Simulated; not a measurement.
U78+, 14 electrons, occupied as [Ne] 3s2 3p2. Method: scalar-relativistic Kohn-Sham, LDA (Slater exchange, VWN5 correlation), spin-polarised, spherical densities, finite nucleus; open shells are filled with parallel spins first (spin-orbit coupling, left out, can overturn this in heavy ions); Fermi nuclear charge, rms radius 5.8571 fm; computed with a radial shooting solver on a logarithmic mesh with Libxc functionals.

Unscreened Slater integrals over Kohn-Sham orbitals (eV). They are taken over the spin-up orbitals.

| integral | value |
|---|---|
| F0(3p,3p) | 175.97 |
| F2(3p,3p) | 87.339 |
| F0(3p,3s) | 176.21 |
| G1(3p,3s) | 114.34 |
| F0(3p,2p) | 232.97 |
| F2(3p,2p) | 60.994 |
| G0(3p,2p) | 24.794 |
| G2(3p,2p) | 27.496 |
| F0(3p,2s) | 228.39 |
| G1(3p,2s) | 19.745 |
| F0(3s,3s) | 176.90 |
| F0(3s,2p) | 230.56 |
| G1(3s,2p) | 24.887 |
| F0(3s,2s) | 227.89 |
| G0(3s,2s) | 20.299 |
| F0(2p,2p) | 470.89 |
| F2(2p,2p) | 221.34 |
| F0(2p,2s) | 447.92 |
| G1(2p,2s) | 260.62 |
| F0(2s,2s) | 434.49 |

Derived for the open shells (J is the average intra-shell exchange parameter used in DFT+U). 3p: J = F2/5 = 17.47 eV.

Run time: the run behind this took 0.11 s of wall time on one thread (processor not recorded).
